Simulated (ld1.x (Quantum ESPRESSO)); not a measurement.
arsenic TM: all-electron and pseudo phase curves

```
Element                 : As (Z = 33)
Generator               : ld1.x (Quantum ESPRESSO) 7.5
Type                    : norm-conserving Troullier–Martins (Kleinman–Bylander form)
Functional              : PBEsol
Relativity              : scalar-relativistic
Frozen core             : [Ne] 3s2
Valence charge          : 21
Reference configuration : 3p6 3d10 4s2 4p3
Partial waves           : 3p (bound): rc 0.65 bohr; 3d (bound): rc 1.15 bohr; 4s (bound): rc 1.20 bohr
Local potential         : the s channel
Core correction         : Bessel-smoothed model core inside 0.30 bohr
```

Occupied shells without a wave of their own: 4p. They enter only through the test configuration that unscreens the potential, and ld1.x also counts them in the model core charge.

The phase is arctan(r·u′/u) with u = r·R(r), unwrapped; energies in Ry, scanned from -12 to 5 Ry. A pole is an energy at which the radial function vanishes at the test radius. The pseudo phase is shifted by a multiple of π to meet the all-electron one at the reference energy, and phase errors are pseudo minus all-electron; the curves can meet again beyond the range given. Levels narrower than the energy grid can be missing from the lists of poles.

```tsv
channel	radius (bohr)	reference energy (Ry)	poles, all-electron	poles, pseudo	unbroken range about the reference energy with phases within 0.05 rad	phase error 1 Ry above the reference energy (rad)
s	1.30	-1.07	none	4.24	-10.4 to 0.4	-0.017
p	1.30	-9.81	-9.30	-9.27	-10.2 to -5.0	+0.014
d	1.30	-2.99	-2.13	-2.02	-3.4 to -0.8	+0.025
```

The potential misses its own reference levels by up to 1.9 eV, so it is not fit for use. ld1.x takes every shell without a wave as core, so the model core holds the 4p electrons as well and exchange and correlation see them twice. This cancels in the reference configuration, but the file is broken for other ones, and its errors say nothing about a proper core correction.

Phases in the s channel:

```tsv
E (Ry)	all-electron	pseudo
-12.00	1.397	1.319
-11.52	1.379	1.314
-11.04	1.365	1.307
-10.56	1.352	1.301
-10.08	1.340	1.294
-9.60	1.329	1.286
-9.12	1.317	1.278
-8.64	1.306	1.269
-8.16	1.293	1.259
-7.68	1.281	1.248
-7.20	1.267	1.237
-6.72	1.252	1.224
-6.24	1.236	1.210
-5.76	1.218	1.194
-5.28	1.199	1.176
-4.80	1.177	1.155
-4.32	1.151	1.132
-3.84	1.122	1.106
-3.36	1.088	1.074
-2.88	1.048	1.037
-2.40	1.000	0.992
-1.92	0.941	0.937
-1.44	0.868	0.867
-0.96	0.776	0.776
-0.48	0.660	0.655
0.00	0.511	0.490
0.48	0.323	0.262
0.96	0.096	-0.039
1.44	-0.153	-0.386
1.92	-0.397	-0.716
2.40	-0.611	-0.984
2.88	-0.786	-1.188
3.36	-0.924	-1.345
3.84	-1.031	-1.475
4.32	-1.116	-1.590
4.80	-1.184	-1.703
```

Time and hardware: the run behind this took 4.6 s on one thread (processor not recorded).
